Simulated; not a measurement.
Question: Method: non-relativistic Kohn-Sham, exchange-only LDA, spin-unpolarised, spherical densities, point nucleus; computed with a radial shooting solver on a logarithmic mesh with Libxc functionals. Response by self-consistent Sternheimer equations with the Hartree and adiabatic exchange-only LDA kernel. For heavy and open-shell atoms this level of theory can miss by tens of per cent. Rank F, K, Re, Hs+, He, Ar (NIST ground configurations) by static dipole polarisability, largest first.

Answer: K 302.5, Re 84.65, Hs+ 56.23, Ar 12.76, F 4.535, He 1.765 bohr^3.

Timing: 6 timed runs behind this needed 0.1 to 2.2 s of wall time each (median 0.54 s), on one thread (processor not recorded).
